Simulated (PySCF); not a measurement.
Here is a job for PySCF.
```python
from pyscf import gto, scf, dft
from pyscf.prop import polarizability

mol = gto.M(
    atom='''
Si   -2.12542774   -0.01999325   -0.65768460
O    -0.50588154    0.08430729   -0.76578103
Si    1.07396114    0.09045267   -0.45929182
Cl    1.36098185   -0.10919428    1.51315373
H    -2.47165327   -1.31769804   -1.23085735
H    -2.61632270    1.10826630   -1.44291624
H    -2.48917871    0.07702883    0.75339044
H     1.56934170    1.38808408   -0.89182970
H     1.63870652   -1.06026869   -1.14748252
''',
    basis='6-31g',
    verbose=4,
)

mf = dft.RKS(mol)
mf.xc = 'pbe'
mf.kernel()
alpha = mf.Polarizability().polarizability()[2, 2]
print('alpha_zz =', alpha)
```

**Question.** What nuclear repulsion energy does PySCF with PBE/6-31G, polarisability give?

**Answer.** 280.8178 Eh

**Question.** Estimate the dipole moment that PBE/6-31G, polarisability returns for this input.

**Answer.** 1.74 D

**Question.** Give the polarisability along z at the level PBE/6-31G, polarisability.

**Answer.** 55.8 bohr³

**Question.** Estimate the HOMO energy that PBE/6-31G, polarisability returns for this input.

**Answer.** -6.94 eV

**Question.** Predict the HOMO-LUMO gap from PBE/6-31G, polarisability.

**Answer.** 6.38 eV

**Question.** Roughly what does it cost on one core?

**Answer.** around 12 core-seconds (rough).
